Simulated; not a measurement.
**What each rung costs, and what it gives**

Saddle point of CH$_{7}$Cl$_{2}$NSi, closed shell (SiH₂Cl₂ ([Cl][SiH2][Cl]) + CH₅N ([CH3][NH2]) → CH₆ClNSi ([CH3][NH][SiH2][Cl]) + HCl; bonds formed: Cl2–H6; dative contacts that become bonds: Si1–N7; bonds broken: Si1–Cl2, H6–N7), PBE0-D4/def2-TZVP structure:

```
12
angstrom
Si 0.0594 -0.4910 -1.3272
Cl 1.5098 -2.1286 0.9068
H -0.8913 -1.5702 -1.0351
H 1.3263 -0.8279 -1.9884
Cl -0.9119 0.9068 -2.4887
H 1.0053 -0.6048 0.7092
N 0.4394 0.3468 0.2203
C -0.6966 0.7496 1.0621
H 1.0983 1.1095 0.0931
H -1.2591 -0.1467 1.3267
H -1.3521 1.4501 0.5415
H -0.3272 1.2063 1.9799
```

Barriers are electronic and count from the start structure reached by relaxing down the imaginary mode.

Computed with an electronic-structure code (basis: as named in each row); correlated methods freeze the cores. B3LYP uses VWN-RPA correlation. Extrapolation: Hartree–Fock as exp(−7.88 √X), correlation as X^−2.97.

Times are rough, for one single point on 8 threads of a shared host (Arm Neoverse V2).

The estimate by CCSD(T) at an estimated basis limit (MP2 extrapolated from triple and quadruple zeta, plus CCSD(T) − MP2 in triple zeta) is 0.485 eV.

```json
{"method": "HF", "basis": "STO-3G", "time (s)": "under 1", "barrier (eV)": "0.348", "method less estimate": "-0.136"}
{"method": "PBE-D4", "basis": "STO-3G", "time (s)": "under 1", "barrier (eV)": "0.183", "method less estimate": "-0.301"}
{"method": "SPW92", "basis": "def2-SVP", "time (s)": "under 1", "barrier (eV)": "0.349", "method less estimate": "-0.135"}
{"method": "B3LYP-D4", "basis": "6-31G", "time (s)": "under 1", "barrier (eV)": "0.317", "method less estimate": "-0.168"}
{"method": "PBE-D4", "basis": "def2-SVP", "time (s)": "under 1", "barrier (eV)": "0.357", "method less estimate": "-0.128"}
{"method": "PBE0-D4", "basis": "def2-SVP", "time (s)": "under 1", "barrier (eV)": "0.439", "method less estimate": "-0.045"}
{"method": "SPW92", "basis": "def2-TZVPP", "time (s)": "1", "barrier (eV)": "0.380", "method less estimate": "-0.104"}
{"method": "PBE-D4", "basis": "def2-TZVPP", "time (s)": "2", "barrier (eV)": "0.382", "method less estimate": "-0.102"}
{"method": "BLYP-D4", "basis": "def2-TZVPP", "time (s)": "2", "barrier (eV)": "0.320", "method less estimate": "-0.165"}
{"method": "B3LYP-D4", "basis": "def2-TZVPP", "time (s)": "2", "barrier (eV)": "0.378", "method less estimate": "-0.107"}
{"method": "BHLYP-D4", "basis": "def2-TZVPP", "time (s)": "2", "barrier (eV)": "0.458", "method less estimate": "-0.026"}
{"method": "PBE0-D4", "basis": "def2-TZVPP", "time (s)": "3", "barrier (eV)": "0.452", "method less estimate": "-0.033"}
{"method": "CAM-B3LYP-D4", "basis": "def2-TZVPP", "time (s)": "3", "barrier (eV)": "0.404", "method less estimate": "-0.081"}
{"method": "wB97M-V", "basis": "def2-SVP", "time (s)": "3", "barrier (eV)": "0.506", "method less estimate": "0.021"}
{"method": "r2SCAN-D4", "basis": "def2-TZVPP", "time (s)": "3", "barrier (eV)": "0.397", "method less estimate": "-0.087"}
{"method": "CCSD(T)", "basis": "def2-SVP", "time (s)": "4", "barrier (eV)": "0.431", "method less estimate": "-0.054"}
{"method": "r2SCAN0-D4", "basis": "def2-TZVPP", "time (s)": "4", "barrier (eV)": "0.456", "method less estimate": "-0.029"}
{"method": "B2PLYP", "basis": "def2-TZVPP", "time (s)": "4", "barrier (eV)": "0.405", "method less estimate": "-0.079"}
{"method": "RPA on PBE", "basis": "def2-TZVPP", "time (s)": "4", "barrier (eV)": "0.473", "method less estimate": "-0.012"}
{"method": "PBE-QIDH", "basis": "def2-TZVPP", "time (s)": "4", "barrier (eV)": "0.496", "method less estimate": "0.011"}
{"method": "wB97X-V", "basis": "def2-TZVPP", "time (s)": "6", "barrier (eV)": "0.490", "method less estimate": "0.005"}
{"method": "wB97M-V", "basis": "def2-TZVPP", "time (s)": "6", "barrier (eV)": "0.521", "method less estimate": "0.036"}
{"method": "B97M-V", "basis": "def2-TZVPP", "time (s)": "7", "barrier (eV)": "0.501", "method less estimate": "0.016"}
{"method": "MP2", "basis": "def2-QZVPP", "time (s)": "18", "barrier (eV)": "0.463", "method less estimate": "-0.022"}
{"method": "CCSD(T)", "basis": "def2-TZVPP", "time (s)": "160", "barrier (eV)": "0.481", "method less estimate": "-0.004"}
```

All methods are single points on the PBE0-D4 structures.

The T1 diagnostic stays at or below 0.010.

The step is the kind of exchange with an N–H group that builds nitride films in atomic layer and chemical vapour deposition.

Labels in which every atom is bracketed show which atoms are joined, not bond orders.
